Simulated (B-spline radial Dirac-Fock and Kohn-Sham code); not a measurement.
Dipole and non-dipole photoemission parameters of No 5f7/2

System: atomic nobelium, configuration 1s2 2s2 2p6 3s2 3p6 3d10 4s2 4p6 4d10 4f14 5s2 5p6 5d10 5f14 6s2 6p6 7s2; threshold 10.40 eV (orbital energy of the model). Level of theory: Dirac-Hartree-Slater photoionisation with a Latter tail; cross sections with all multipoles, angular parameters from the dipole term and its interference with E2; an atomic code on a B-spline grid.

For linearly polarised light dσ/dΩ = σ/(4π) [1 + β P₂(cos θ) + (δ + γ cos²θ) sin θ cos φ], with θ from the polarisation vector and φ the angle between the beam and the projection of the electron momentum on the plane normal to the polarisation.

```
hν (eV)  σ (kb)       β       γ      δ
   55.9    9350   0.355   0.001  0.009
     60   10100   0.327   0.000  0.010
   74.2   12300   0.292   0.000  0.010
     80   12900   0.295  -0.001  0.010
    100   12900   0.354  -0.002  0.010
    120   10200   0.461  -0.005  0.009
    185    1450   1.073  -0.075  0.003
    200       ?       ?       ?      ?
    310    94.6  -0.933  -0.105  0.099
    407     229  -0.093   0.078  0.019
    494     266   0.247   0.061  0.003
    813     188   0.752  -0.022  0.001
    978     141   0.872  -0.037  0.008
   1220    93.3   0.981  -0.030  0.020
 1253.6    88.2   0.992  -0.027  0.022
   1640    48.3   1.077   0.031  0.040
   1810    38.0   1.097   0.066  0.047
   2020    28.7   1.113   0.114  0.056
   3460    6.23   1.110   0.473  0.111
   4280    3.19   1.079   0.662  0.140
 5414.7    1.46   1.032   0.893  0.179
   6000    1.03   1.008   1.001  0.200
   8120   0.349   0.926   1.329  0.272
   8340   0.316   0.919   1.358  0.279
 9251.7   0.214   0.888   1.471  0.310
  10100   0.154   0.861   1.564  0.338
  11200   0.103   0.829   1.673  0.374
  12000  0.0789   0.807   1.745  0.399
  12400  0.0693   0.796   1.778  0.412
  14000  0.0428   0.758   1.898  0.462
```

Problem. Give the values at 200 eV.

Solution. σ = 792 kb, β = 1.295, γ = -0.126, δ = 0.005.

Values without a named source are computed, but for edge energies of neutral atoms, which are taken from tables.
